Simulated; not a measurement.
The numbers below are computed, except where a source is named.
Ionisation ladder of vanadium, from V to V21+. Each ion is in the ground configuration listed by NIST, and IE = E(next ion) - E(this ion). Level of theory: Dirac Kohn-Sham, relativistic LDA (MacDonald-Vosko exchange, VWN5 correlation), spin-unpolarised, spherical densities, finite nucleus; open shells fill j = l - 1/2 first; Fermi nuclear charge, rms radius 3.6002 fm (a radial shooting solver on a logarithmic mesh with Libxc functionals).

| species | configuration | E (hartree) | IE, Delta-SCF (eV) | -e(HOMO) (eV) | HOMO | <r> HOMO (bohr) | IE, NIST (eV) | kind | error (eV) |
|---|---|---|---|---|---|---|---|---|---|
| V | [Ar] 3d3 4s2 | -946.41477 | 7.308 | 4.835 | 4s1/2 | 3.33 | 6.746 | exp. | +0.562 |
| V+ | [Ar] 3d4 | -946.14620 | 15.131 | 9.271 | 3d3/2 | 1.54 | 14.63 | exp. | +0.497 |
| V2+ | [Ar] 3d3 | -945.59013 | 29.209 | 21.623 | 3d3/2 | 1.31 | 29.311 | exp. | -0.102 |
| V3+ | [Ar] 3d2 | -944.51670 | 46.208 | 37.276 | 3d3/2 | 1.17 | 46.709 | exp. | -0.501 |
| V4+ | [Ar] 3d1 | -942.81858 | 65.600 | 55.535 | 3d3/2 | 1.08 | 65.282 | exp. | +0.318 |
| V5+ | [Ar] | -940.40783 | 128.42 | 117.05 | 3p3/2 | 0.945 | 128.13 | exp. | +0.3 |
| V6+ | [Ne] 3s2 3p5 | -935.68835 | 151.82 | 139.96 | 3p3/2 | 0.918 | 150.7 | semi-emp. | +1.1 |
| V7+ | [Ne] 3s2 3p4 | -930.10890 | 176.16 | 163.84 | 3p3/2 | 0.894 | 173.6 | semi-emp. | +2.6 |
| V8+ | [Ne] 3s2 3p3 | -923.63504 | 201.37 | 188.63 | 3p3/2 | 0.872 | 206.0 | semi-emp. | -4.6 |
| V9+ | [Ne] 3s2 3p2 | -916.23483 | 228.68 | 215.49 | 3p1/2 | 0.846 | 230.5 | semi-emp. | -1.8 |
| V10+ | [Ne] 3s2 3p1 | -907.83089 | 255.50 | 241.99 | 3p1/2 | 0.826 | 254.8 | semi-emp. | +0.7 |
| V11+ | [Ne] 3s2 | -898.44149 | 309.45 | 295.92 | 3s1/2 | 0.810 | 308.5 | semi-emp. | +0.9 |
| V12+ | [Ne] 3s1 | -887.06942 | 335.72 | 322.91 | 3s1/2 | 0.796 | 336.27 | semi-emp. | -0.6 |
| V13+ | [Ne] | -874.73182 | 896.56 | 855.27 | 2p3/2 | 0.269 | 896.0 | exp. | +0.6 |
| V14+ | [He] 2s2 2p5 | -841.78396 | 980.89 | 938.29 | 2p3/2 | 0.263 | 977 | semi-emp. | +3.7 |
| V15+ | [He] 2s2 2p4 | -805.73678 | 1067.8 | 1023.9 | 2p3/2 | 0.258 | 1063 | semi-emp. | +4.9 |
| V16+ | [He] 2s2 2p3 | -766.49694 | 1157.0 | 1112.0 | 2p3/2 | 0.252 | 1165 | semi-emp. | -8.2 |
| V17+ | [He] 2s2 2p2 | -723.97751 | 1257.6 | 1211.2 | 2p1/2 | 0.245 | 1259 | semi-emp. | -1.3 |
| V18+ | [He] 2s2 2p1 | -677.76000 | 1351.5 | 1304.3 | 2p1/2 | 0.240 | 1354.2 | semi-emp. | -2.7 |
| V19+ | [He] 2s2 | -628.09449 | 1485.5 | 1445.7 | 2s1/2 | 0.277 | 1486.7 | semi-emp. | -1.2 |
| V20+ | [He] 2s1 | -573.50416 | 1561.1 | 1524.8 | 2s1/2 | 0.274 | 1569.7 | theory | -8.6 |
| V21+ | [He] | -516.13526 | 6858.8 | 6684.4 | 1s1/2 | 0.0660 | 6851.3 | theory | +7.5 |

Reference values: NIST Atomic Spectra Database (exp. = measured, semi-emp. = semi-empirical, theory = theoretical value adopted there). Errors are taken from the NIST values before rounding. The ionisation energy per charge of the ion left behind rises most, in proportion, at V21+ ([He]), from 74.338 to 311.77 eV. Against the entries that are not theoretical the mean signed error is +0.5 % and the largest +8.3 %. Spin polarisation and multiplet splitting are left out, so open shells lie too high by an amount that depends on their filling.

Beside tabulated values, note that spin-unpolarised runs miss the spin-polarisation part of the exchange energy of open shells.

Timing: 23 timed runs behind this needed 0.02 to 6 s of wall time each (median 0.07 s), on one thread (processor not recorded).
